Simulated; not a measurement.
Values are calculated unless marked as measured or tabulated.
Species: Tl4+. Configuration: [Kr] 4d10 4f14 5s1.75 5p6 5d9 6d0.25 (fractional occupations, a model configuration).

Level of theory: Dirac Kohn-Sham, PBEsol, spin-unpolarised, spherical densities, point nucleus; open shells are shared between the two j in proportion to 2j + 1 (a radial shooting solver on a logarithmic mesh with Libxc functionals).

Energy parts (eV):
total: -551791.06
kinetic: 639611.95
electron-nucleus: -1390972.32
Hartree: 209766.82
exchange-correlation: -10197.51

Orbitals (lengths in bohr, moments of r in powers of bohr; <r^-3> diverges for s and p1/2; r(90%) holds 90 % of the orbital's charge):
orbital	occ.	eigenvalue (eV)	<r^2>	<r^-3>	r(90%)	<1/r>
1s1/2	2	-85511.62	0.0003688	-	0.0299	99.52
2s1/2	2	-15253.57	0.005548	-	0.107	24.55
2p1/2	2	-14642.89	0.003912	-	0.0934	24.49
2p3/2	4	-12577.96	0.005096	22390	0.105	19.69
3s1/2	2	-3678.269	0.03599	-	0.261	9.003
3p1/2	2	-3403.267	0.03274	-	0.252	8.911
3p3/2	4	-2944.227	0.03911	5258	0.275	7.656
3d3/2	4	-2491.047	0.02988	921.7	0.248	7.557
3d5/2	6	-2393.007	0.03160	756.4	0.255	7.275
4s1/2	2	-859.2721	0.1732	-	0.562	3.819
4p1/2	2	-740.9024	0.1760	-	0.571	3.709
4p3/2	4	-629.1784	0.2078	1284	0.620	3.273
4d3/2	4	-436.1754	0.2170	203.5	0.646	3.075
4d5/2	6	-415.3289	0.2281	163.2	0.662	2.976
5s1/2	1.75	-179.5076	0.8552	-	1.24	1.580
4f5/2	6	-166.0519	0.2584	35.30	0.739	2.627
4f7/2	8	-161.4429	0.2656	33.47	0.749	2.589
5p1/2	2	-139.4981	0.9830	-	1.35	1.459
5p3/2	4	-118.7803	1.179	235.1	1.47	1.302
5d3/2	3.6	-63.1398	1.831	25.29	1.88	1.034
5d5/2	5.4	-60.6071	1.942	19.90	1.94	0.9998
6s1/2	0	-48.1035	4.652	-	2.90	0.6341
6p1/2	0	-38.1297	5.994	-	3.31	0.5549
6p3/2	0	-34.9250	7.020	37.11	3.57	0.5083
6d3/2	0.1	-22.6239	12.58	3.706	4.80	0.3807
6d5/2	0.15	-22.2464	13.05	3.027	4.88	0.3741
5f5/2	0	-19.2327	9.876	0.6251	4.49	0.4261
5f7/2	0	-19.1595	10.01	0.5962	4.52	0.4221

The highest occupied level is 6d5/2 at -22.246 eV. The configuration is held as typed, so some empty levels lie below it. The density falls to 0.001 e/bohr^3 at r = 3.33 bohr. Summed over all electrons, <r^2> = 36.56 bohr^2, which gives a Langevin (diamagnetic) susceptibility term of -29 x 10^-6 cm^3/mol.

Cost: the calculation behind this needed 0.2 s (wall time) on one thread (processor not recorded).
